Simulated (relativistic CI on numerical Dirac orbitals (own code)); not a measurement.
Mt II: q coefficients and field-shift factors

Calculated at this level of theory: Dirac-Coulomb-Breit CI, separate exchange-only KLI orbitals for each configuration, valence Slater integrals scaled by 0.85, P86 correlation energy added to each configuration, derivatives by finite differences, QED left out (own radial code, finite nucleus).

CI space (outside the closed core [Rn] 5f14): 6d⁶7s², 6d⁷7s, 6d⁸, 6d⁶7s7p, 6d⁷7p, 6d⁷7d, 6d⁶7s8s, 6d⁵7s²8s. Levels of other configurations are missing.

With x = (α/α₀)² − 1 an excitation energy changes as ω = ω₀ + qx; K = 2q/ω₀ is the relative enhancement. Terms are leading LS components, so labels can repeat. The field-shift factor is F = δν/δ⟨r²⟩ for the transition from the lowest level.

Lowest level 6d⁶7s² ⁵D4.

```tsv
Level	ω₀ (cm⁻¹)	q (cm⁻¹)	K	F (GHz/fm²)
6d⁶7s² ³P2	406.2	15810	77.8	-102
6d⁷7s ⁵F5	8171.2	102500	25.1	-633
6d⁶7s² ⁵D0	9662.8	7702	1.59	-14.6
6d⁶7s² ⁵D3	10608.4	6536	1.23	37
6d⁶7s² ⁵D1	11372.7	16990	2.99	-30.1
6d⁶7s² ⁵D4	14573.0	23980	3.29	-70.3
6d⁷7s ⁵F4	16360.5	88930	10.9	-531
6d⁶7s² ³F2	17023.5	29120	3.42	-109
6d⁷7s ³P2	18284.4	69390	7.59	-385
6d⁷7s ⁵F3	19143.2	84790	8.86	-504
6d⁶7s² ³G5	19617.0	9355	0.954	14.1
6d⁶7s² ³H6	20094.9	5828	0.58	35.6
6d⁶7s² ³F3	20483.8	39490	3.86	-151
```

Correlation outside the listed configurations is missing or only estimated: errors of thousands of cm⁻¹ between configurations and terms are usual at this charge. Rates and lifetimes follow the computed energies and can be off by large factors. The fine structure of a lone outer electron comes out too small, for d and f at times inverted, and misplaced configurations move strength between like terms.
